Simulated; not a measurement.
## Reading a saddle point

A first-order saddle point of CH$_{8}$N$_{2}$Si, closed shell, PBE0-D4/def2-TZVP, with one imaginary mode of 1116i cm⁻¹:

Si1  (-0.336, 0.462, 0.199)
N2  (1.366, 0.465, -0.585)
N3  (-0.855, 0.837, -1.318)
H4  (0.614, 0.726, -1.462)
H5  (-0.255, 1.476, 1.301)
C6  (-0.606, -1.196, 1.016)
H7  (1.868, -0.409, -0.679)
H8  (2.005, 1.209, -0.336)
H9  (-1.759, 1.046, -1.701)
H10  (0.060, -1.344, 1.871)
H11  (-0.468, -2.015, 0.306)
H12  (-1.634, -1.256, 1.388)
(Å)

Basis: def2-TZVPP and def2-QZVPP; cores frozen in the correlated methods. Extrapolation: Hartree–Fock as exp(−7.88 √X), correlation as X^−2.97.

(1) Which contacts change along the imaginary mode, and what lies on either side? (Judge from chemistry; the calculation decides.)

(2) Which side is lower, and how far does the saddle lie above each? (Judge from chemistry; the value comes from the calculation.)

No T1 diagnostic of these runs exceeds 0.014.

## Answers

(1) Computed: The step is CH₈N₂Si ([CH3][SiH]([NH2])[NH2]) → CH₅NSi ([CH3][SiH][NH]) + NH₃ (still joined by a long Si–N bond), with the molecules in contact on both sides. Shortening one way: N2–H4; lengthening the same way: Si1–N2, N3–H4.
| pair | one side (Å) | saddle (Å) | other side (Å) |
| --- | --- | --- | --- |
| N2–H4 | 3.02 | 1.18 | 1.03 |
| Si1–N2 | 1.71 | 1.87 | 1.94 |
| N3–H4 | 1.01 | 1.48 | 2.15 |

(2) Computed: The side with Si1–N2, N3–H4 short is lower by 197.0 kJ/mol; the saddle lies 221.0 kJ/mol above it and 24.0 kJ/mol above the other (CCSD(T) at an estimated basis limit (MP2 extrapolated from triple and quadruple zeta, plus CCSD(T) − MP2 in triple zeta); electronic energies).

Labels in which every atom is bracketed show which atoms are joined, not bond orders.

For scale, one of the runs: CCSD(T)/def2-TZVPP, 247 basis functions, launched by `dft run in.yaml --threads 4 --pin off --events-out ev --progress --plain --max-ram 9574MiB`. Hardware: 4 CPU threads of an Intel Xeon 6975P-C, shared host. Wall time 29 s; peak host memory 5.6 GiB.
